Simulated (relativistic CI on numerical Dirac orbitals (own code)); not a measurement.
Computed by Dirac-Coulomb-Breit CI, KLI orbitals optimised for each configuration, QED by a radiative potential, unscaled Slater integrals (own radial code, finite nucleus).

CI space (outside the closed core [Ar] 3d10): 4s2 4p6 4d9, 4s2 4p6 4d8 4f, 4s2 4p5 4d10, 4s2 4p5 4d9 4f, 4s 4p6 4d10, 4s 4p6 4d9 4f, 4s2 4p6 4d8 5s, 4s2 4p6 4d7 4f 5s, 4s2 4p6 4d8 5p, 4s2 4p5 4d9 5s, 4s2 4p6 4d8 5f, 4s2 4p6 4d7 5s 5p, 4p6 4d10 4f, 4s2 4p5 4d9 5d, 4s2 4p6 4d8 6p, 4p6 4d10 5p, 4p6 4d9 4f2, 4p6 4d8 4f3, 4p5 4d10 4f2, 4p5 4d9 4f3, 4p6 4d8 4f2 5s, 4s2 4p6 4d7 5s2, 4s2 4p6 4d6 4f 5s2, 4s2 4p5 4d7 4f 5s2, 4s 4p6 4d7 4f 5s2, 4p6 4d10 5s, 4p5 4d10 4f 5s. Double excitations out of closed p, d and f shells are left out; levels of such configurations are missing from the list, as are those of other unlisted configurations, and high levels can miss mixing partners. These lack a partner that the ground configuration has and come out too high: 4s2 4p6 4d8 5p, 4s2 4p5 4d9 5s, 4s2 4p6 4d8 5f, 4s2 4p5 4d9 5d, 4s2 4p6 4d8 6p.

At this charge energies of transitions that change n are usually good to better than 1 %, and those within a shell (Δn = 0) to a few per cent.

Outline of the computed level scheme of Sg LXII. Lowest level of each configuration: 4s2 4p6 4d9 2D_5/2 at 0.000 eV; 4s2 4p6 4d8 4f 2F°_5/2 at 346.120 eV; 4s2 4p5 4d10 2P°_3/2 at 432.314 eV.

Some strong electric-dipole decays among the lowest 45 levels: 4s2 4p6 4d8 4f 2F°_5/2 → 4s2 4p6 4d9 2D_5/2 (1.3e+12 s⁻¹); 4s2 4p6 4d8 4f 2F°_7/2 → 4s2 4p6 4d9 2D_5/2 (1.3e+12 s⁻¹); 4s2 4p5 4d10 2P°_3/2 → 4s2 4p6 4d9 2D_5/2 (7.8e+11 s⁻¹); 4s2 4p6 4d8 4f 2D°_3/2 → 4s2 4p6 4d9 2D_5/2 (1.3e+11 s⁻¹); 4s2 4p6 4d8 4f 2P°_3/2 → 4s2 4p6 4d9 2D_5/2 (9.5e+10 s⁻¹); 4s2 4p5 4d10 2P°_3/2 → 4s2 4p6 4d9 2D_3/2 (2.9e+10 s⁻¹); 4s2 4p6 4d8 4f 2F°_7/2 → 4s2 4p6 4d9 2D_5/2 (2.7e+10 s⁻¹); 4s2 4p6 4d8 4f 4G°_5/2 → 4s2 4p6 4d9 2D_5/2 (2.4e+10 s⁻¹).

LS names give the leading component of a level, which can be under half, so a name can repeat, a term be missing and a line seem to break the LS rules.

Timing: the run behind this took 4.7 s (wall time) on one thread of AMD EPYC 9R45 (Zen 5). The host was shared with other jobs, which can slow a run.
